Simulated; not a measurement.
**Ligand exchange: CHBrF2 + SiH(CH3)3 → C2H4F2 + SiH(CH3)2Br**

Species: CHBrF2 (bromodifluoromethane) `FC(F)Br`, singlet; SiH(CH3)3 (trimethylsilane), singlet; C2H4F2 (1,1-difluoroethane) `CC(F)F`, singlet; SiH(CH3)2Br, singlet. The partners trade Br for CH3: C–Br and Si–CH3 bonds give way to C–CH3 and Si–Br.

Shapes, held fixed at every level: PBE0-D4/def2-TZVP. Programs: an electronic-structure code. The zero-point and thermal change to 298 K, harmonic and unscaled (PBE0-D4/def2-TZVP), is +6.0 kJ/mol.

| level | kind | ΔH(298 K) (kJ/mol) | less CCSD(T)/def2-TZVPP | core time (sum over the molecules) |
| --- | --- | --- | --- | --- |
| SPW92/def2-TZVPP | LDA | -132.7 | +10.3 | 17 s |
| PBE0-D4/def2-TZVPP | global hybrid | -141.3 | +1.7 | 40 s |
| r2SCAN0-D4/def2-TZVPP | global hybrid | -147.0 | -4.0 | 65 s |
| wB97M-V/def2-TZVPP | range-separated hybrid | -143.5 | -0.5 | 2.5 min |
| wB97X-V/def2-TZVPP | range-separated hybrid | -144.5 | -1.5 | 1.7 min |
| CCSD(T)/def2-SVP | coupled cluster or CI | -153.1 | -10.1 | 57 s |
| CCSD(T)/def2-TZVPP | coupled cluster or CI | -143.0 | 0.0 | 25 min |

The highest level, CCSD(T)/def2-TZVPP, gives ΔH(298 K) = -143.0 kJ/mol; the levels span -153.1 to -132.7. The column of differences is taken from that level and isn't an error. No measured value is set beside it here. Relativity is left out for Br. Outer-core shells of Br are correlated, in sets that cover them unevenly. Core time is wall time times threads, on shared x86 and Arm servers, and rough.

Timing: 32 timed runs behind this (inputs of 5 to 14 atoms) took 0.6 s to 4.1 min of wall time each (median 5.8 s), on 2 to 4 threads of Arm Neoverse V1 or Intel Xeon at 2.6 GHz (where recorded). Among them: PBE0-D4/def2-TZVPP single point (4 runs), 1.3 to 4.7 s each; PBE0-D4/def2-TZVP vibrational analysis (4 runs), 22 s to 4.1 min each. The times give a sense of scale, and aren't a controlled comparison. Some hosts were shared with other jobs. The program was a development build.
